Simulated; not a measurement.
Q: Bk3.125+, 93.875 electrons, occupied as [Xe] 4f14 5d10 5f8 6s1.875 6p6 (fractional occupations, a model configuration). Calculated with a radial shooting solver on a logarithmic mesh with Libxc functionals: Dirac Kohn-Sham, LDA (Slater exchange, Perdew-Wang correlation), spin-unpolarised, spherical densities, finite nucleus; open shells are shared between the two j in proportion to 2j + 1; Fermi nuclear charge, rms radius 5.82 fm (estimated from 0.836 A^(1/3) + 0.57 fm). Some entries of the table are withheld. Estimate them.

| orbital | occ. | eigenvalue (hartree) | <r> (bohr) | <1/r> (bohr^-1) |
|---|---|---|---|---|
| 1s1/2 | 2 | -4837.512 | 0.01261 | 134.9 |
| 2s1/2 | 2 | (1) | 0.05206 | 34.55 |
| 2p1/2 | 2 | -893.2804 | 0.04178 | 34.59 |
| 2p3/2 | 4 | -709.8696 | 0.05271 | 24.23 |
| 3s1/2 | 2 | -237.7652 | (2) | 12.49 |
| 3p1/2 | 2 | -223.8339 | 0.1271 | 12.42 |
| 3p3/2 | 4 | -180.9945 | 0.1467 | 9.673 |
| 3d3/2 | 4 | -158.7839 | 0.1261 | 9.580 |
| 3d5/2 | 6 | -150.3582 | 0.1318 | 9.057 |
| 4s1/2 | 2 | -63.20412 | 0.2939 | 5.366 |
| 4p1/2 | 2 | -56.76569 | 0.2910 | (3) |
| 4p3/2 | 4 | -45.29051 | 0.3290 | (4) |
| 4d3/2 | 4 | -35.01822 | (5) | 4.143 |
| 4d5/2 | 6 | -32.94766 | (6) | 3.958 |
| 4f5/2 | 6 | -19.40363 | 0.3190 | 3.713 |
| 4f7/2 | 8 | -18.84009 | 0.3243 | 3.643 |
| 5s1/2 | 2 | -15.22622 | (7) | 2.425 |
| 5p1/2 | 2 | -12.60825 | 0.6211 | (8) |
| 5p3/2 | 4 | -9.69958 | 0.7016 | (9) |
| 5d3/2 | 4 | -5.84562 | 0.7725 | 1.737 |
| 5d5/2 | 6 | -5.41164 | 0.8003 | 1.664 |
| 6s1/2 | 1.875 | -3.08516 | 1.314 | 1.023 |
| 6p1/2 | 2 | -2.29770 | 1.453 | 0.9139 |
| 6p3/2 | 4 | -1.81277 | 1.685 | 0.7657 |
| 5f5/2 | 3.42857 | -1.26826 | 1.142 | 1.160 |
| 5f7/2 | 4.57143 | -1.20971 | 1.174 | 1.129 |

A: 
(1) 2s1/2 eigenvalue (hartree): -923.1183
(2) 3s1/2 <r> (bohr): 0.1359
(3) 4p1/2 <1/r> (bohr^-1): 5.263
(4) 4p3/2 <1/r> (bohr^-1): 4.315
(5) 4d3/2 <r> (bohr): 0.3235
(6) 4d5/2 <r> (bohr): 0.3346
(7) 5s1/2 <r> (bohr): 0.6015
(8) 5p1/2 <1/r> (bohr^-1): 2.316
(9) 5p3/2 <1/r> (bohr^-1): 1.956

Time and hardware: the calculation behind this took 0.21 s (wall time) on one thread (processor not recorded).
